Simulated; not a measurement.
Reactions of `CNC(=O)[SiH2]Cl`.

Isolated molecules relaxed with PBE0-D4/def2-TZVP; ΔE leaves out vibrations. CBS: MP2 limit from def2 TZ/QZ plus the TZ coupled-cluster correction, frozen cores. This one scheme is used for every species. Functionals use def2-TZVPP. B3LYP here is the variant with VWN-RPA as its local correlation; programs differ in this. def2 core potentials past Kr. For Hf, Se, Sn outer-core shells are correlated without core-valence functions, which leaves a few kJ/mol of doubt a bond. Scalar relativity is left out up to krypton. One conformer a species, not always the lowest.

| reaction | r2SCAN-D4 (kJ/mol) | B3LYP-D4 (kJ/mol) | B2PLYP (kJ/mol) | PBE-D4 (kJ/mol) |
| --- | --- | --- | --- | --- |
| `CNC(=O)[SiH2]Cl` + `[NH2][AlH2]` → `[AlH2][NH][SiH2]Cl` + `CNC=O` | -72 | -73 | -77 | -63 |
| `CNC(=O)[SiH2]Cl` + `N[Si](F)(F)Cl` → `F[Si](F)(Cl)N[SiH2]Cl` + `CNC=O` | -67 | -71 | -71 | -59 |
| `CNC(=O)[SiH2]Cl` + `N[SiH2]F` → `F[SiH2][SiH2]Cl` + `CNC(N)=O` | 73 | 76 | 80 | 66 |
| `CNC(=O)[SiH2]Cl` + `CF` → `F[SiH2]Cl` + `CNC(C)=O` | -218 | -210 | -221 | -199 |
| `CNC(=O)[SiH2]Cl` + `CC=O` → `O=C[SiH2]Cl` + `CNC(C)=O` | 30 | 29 | 27 | 32 |
| `CNC(=O)[SiH2]Cl` + `[OH][SnH3]` → `Cl[SiH2][O][SnH3]` + `CNC=O` | -132 | -135 | -138 | -116 |
| `CNC(=O)[SiH2]Cl` + `C[SiH2]N` → `C[SiH2]N[SiH2]Cl` + `CNC=O` | -79 | -81 | -82 | -71 |
| `CNC(=O)[SiH2]Cl` + `O[SiH2]F` → `CO[SiH2]F` + `NC(=O)[SiH2]Cl` | 36 | 32 | 34 | 36 |
| `CNC(=O)[SiH2]Cl` + `CCO` → `CCO[SiH2]Cl` + `CNC=O` | -111 | -113 | -117 | -97 |
| `CNC(=O)[SiH2]Cl` + `C[O][Hf]([OH])([OH])[SeH]` → `C[O][Hf]([OH])([SeH])[O]C` + `NC(=O)[SiH2]Cl` | 26 | 23 | 23 | 26 |

Give the CCSD(T)/CBS values in the same order. (An estimate is asked.)

The calculation gave: -76, -72, 81, -223, 25, -138, -82, 38, -113, 29 kJ/mol.

Largest T1 diagnostic: 0.015, for `NC(=O)[SiH2]Cl`.

Wall-clock times of runs on species here (5 to 15 atoms): PBE-D4/def2-TZVPP single point (25 runs), 0.7 to 11 s each on 2 to 4 threads, plus one NVIDIA H100 GPU for 3 of the runs; PBE0-D4/def2-TZVP vibrational analysis (18 runs), 7.5 s to 5.1 min each on 2 to 4 threads, plus one NVIDIA H100 GPU for 3 of the runs. They ran on various AMD EPYC and Arm Neoverse processors (where recorded). Some hosts and some GPUs were shared, and the program was a development build.
